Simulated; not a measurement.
Program: an electronic-structure code. Geometries: PBE0-D4/def2-TZVP. ΔE: electronic, gas phase. CCSD(T)/CBS is the MP2 limit (def2-TZVPP, def2-QZVPP) plus CCSD(T) − MP2 in def2-TZVPP, frozen cores. Functionals use def2-TZVPP. B3LYP here is the variant with VWN-RPA as its local correlation; programs differ in this. For Ge outer-core shells are correlated without core-valence functions, which leaves a few kJ/mol of doubt a bond. Scalar relativity is left out up to krypton. Each species was taken in one conformer, which may not be the lowest.

Reaction (cleavage of the Al–Ge bond): `[CH3][AlH][GeH2][NH2]` + `FCS` → `[CH3][AlH][S]CF` + `[NH2][GeH3]`

| level | ΔE (kcal/mol) | difference from CCSD(T)/CBS |
| --- | --- | --- |
| PBE-D4 | -21.5 | 2.6 |
| r2SCAN-D4 | -24.0 | 0.1 |
| ωB97M-V | -24.5 | -0.4 |
| PBE | -21.2 | 2.9 |
| B3LYP | -22.8 | 1.3 |
| CCSD/def2-TZVPP | -23.6 | 0.5 |
| MP2/def2-QZVPP | -25.8 | -1.7 |
| SCS-MP2/def2-QZVPP | -25.4 | -1.3 |
| HF/CBS(def2) | -25.8 | -1.7 |
| CCSD/CBS(def2) | -24.0 | 0.1 |
| CCSD(T)/CBS | -24.1 | 0 |

Largest T1 diagnostic among the species: 0.011.

From PBE to PBE0 (25 % exact exchange), in def2-TZVPP and without D4, ΔE moves by −1.2 kcal/mol.

CCSD(T)/CBS has its own doubt, a few kJ/mol and more with outer-core shells, so smaller differences from it don't rank the levels.

Wall-clock times of runs on species here (6 to 12 atoms): PBE-D4/def2-TZVPP single point (4 runs), 1.2 to 3 s each; B97M-V/def2-TZVPP single point (3 runs), 4.7 to 12 s each; MP2/def2-QZVPP single point (4 runs), 7 to 32 s each; CCSD(T)/def2-TZVPP single point (4 runs), 14 s to 4 min each. They ran on 2 to 4 threads of Arm Neoverse V1 or Arm Neoverse V2 (where recorded). Some hosts were shared, and the program was a development build.
